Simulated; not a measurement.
Task: Predict a relaxed structure of benzotrithiophene, `c1cc2c(s1)c1ccsc1c1ccsc21`, charge 0, singlet, at PBE-D4/def2-SVP.

Result: 
```xyz
21

C     0.125    0.774   -3.455
C     1.140    0.430   -2.595
C     0.673    0.191   -1.257
C    -0.731    0.367   -1.143
S    -1.433    0.820   -2.677
C    -1.423    0.185    0.089
C    -2.821    0.315    0.396
C    -3.099    0.052    1.716
S    -1.678   -0.363    2.635
C    -0.660   -0.186    1.227
C     0.751   -0.375    1.168
C     1.682   -0.745    2.198
C     2.974   -0.826    1.739
S     3.111   -0.457    0.041
C     1.391   -0.181   -0.084
H     0.199    1.008   -4.524
H     2.191    0.349   -2.902
H    -3.588    0.594   -0.339
H    -4.074    0.077    2.217
H     1.397   -0.943    3.240
H     3.876   -1.086    2.307
```
Point group C3h (tolerance 0.1 Å). This is one stationary point.

Run time: the PBE-D4/def2-SVP relaxation behind this (21 atoms in its input) took 21 s of wall time on 4 threads of Arm Neoverse V1. The host was shared, and the program was a development build.
